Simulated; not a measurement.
Results of a calculation; reference values are marked as such.
Isoelectronic series with 79 electrons, all held in the configuration [Xe] 4f14 5d10 6s1, which need not be the ground one along the series. Code: a radial shooting solver on a logarithmic mesh with Libxc functionals. Model: scalar-relativistic Kohn-Sham, PBE, spin-polarised, spherical densities, finite nucleus; open shells are filled with parallel spins first (spin-orbit coupling, left out, can overturn this in heavy ions); Fermi nuclear charge, rms radius of each element as measured or else 0.836 A^(1/3) + 0.57 fm. Total energies (hartree) and mean radii <r> (bohr) (* marks an orbital that is empty in some or all of the ions):

ion,E (hartree),6s down*,6s up,5d down
Au,-19007.6256,2.873,2.856,1.608
Tl2+,-20239.7484,2.272,2.271,1.356
Bi4+,-21520.9022,1.951,1.951,1.201
At6+,-22852.0058,1.733,1.734,1.090
Fr8+,-24233.6622,1.569,1.570,1.003
Ac10+,-25667.8398,1.440,1.441,0.9317
Np14+,-28697.2274,1.243,1.244,0.8210
Am16+,-30294.8152,1.166,1.166,0.7765
Bk18+,-31951.7997,1.098,1.098,0.7371
Es20+,-33667.8380,1.038,1.038,0.7020
Md22+,-35445.6083,0.9840,0.9844,0.6704
Lr24+,-37287.2049,0.9355,0.9358,0.6417
Db26+,-39195.7629,0.8913,0.8916,0.6156

Estimate the row of Pa12+.

Answer. E (hartree) -27155.2005; 6s down* 1.333; 6s up 1.334; 5d down 0.8722.

Time and hardware: 14 timed runs behind this took 0.41 to 0.5 s of wall time each (median 0.44 s), on one thread (processor not recorded).
